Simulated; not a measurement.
trans-[FeBr2(NCMe)4]+ (C8H12Br2FeN4⁺). Total charge 1; sextet. Geometry PBE-D4/def2-SVP, basis def2-TZVP.

Cartesian coordinates in Å:
```
Br 2.043 0.957 -0.861
Br -2.058 -0.964 0.862
C 1.769 -2.232 1.696
C 2.554 -3.207 2.425
C -1.768 2.234 -1.693
C -2.539 3.211 -2.434
C -0.130 -2.061 -2.591
C -0.188 -2.953 -3.731
C 0.121 2.055 2.598
C 0.182 2.953 3.734
Fe -0.007 -0.003 0.004
N 1.137 -1.447 1.107
N -1.147 1.448 -1.095
N -0.084 -1.342 -1.674
N 0.074 1.332 1.684
H 3.464 -3.471 1.850
H 1.957 -4.124 2.603
H 2.863 -2.788 3.404
H -2.041 4.200 -2.393
H -3.558 3.299 -2.006
H -2.623 2.901 -3.495
H 0.337 -2.501 -4.597
H -1.243 -3.150 -4.009
H 0.300 -3.917 -3.483
H 1.201 3.378 3.832
H -0.075 2.408 4.664
H -0.541 3.783 3.599
```

```csv
run,HOMO (eV),LUMO (eV)
A,-9.74,-6.57
B,-8.14,-7.96
C,-8.18,-8.30
D,-8.73,-7.73
```

Single mean-field runs in def2-TZVP are fitted with def2-universal-jkfit. No other spin state of charge 1 was run. Another isomer (sextet) lies 0.09 eV lower at PBE-D4/def2-SVP; other spin states weren't run for this one.

HOMO and LUMO are taken over both spins.

**Question.** The runs used LDA (SPW92), PBE, PBE0, r2SCAN. Estimate which is which.

**Answer.** A PBE0 (25 % exact exchange); B PBE (0 % exact exchange); C LDA (SPW92) (0 % exact exchange); D r2SCAN (0 % exact exchange). Exact exchange lowers occupied and raises empty levels; among semilocal functionals meta-GGAs tend to open the gap a little, and such runs are hard to tell apart. The gap grows from -0.12 eV (LDA (SPW92)) to 3.16 eV (PBE0). At LDA (SPW92)/def2-TZVP an occupied level of the charge 1 sextet lies above an empty one of the other spin, so a lower spin may lie lower.

Timing: 4 timed runs behind this (inputs of 27 atoms) needed 7.5 to 11 s of wall time each, on one NVIDIA H100 GPU, with 2 threads of AMD EPYC 7R13. For example: PBE-D4/def2-TZVP single point, 9 s. Launch command: `dft run in.yaml --threads 2 --pin off --events-out ev --progress --plain --max-ram 32768MiB --backend cuda --devices 0, --max-vram 18GiB`. The hosts and some GPUs were shared, so the times are rough. The program was a development build.
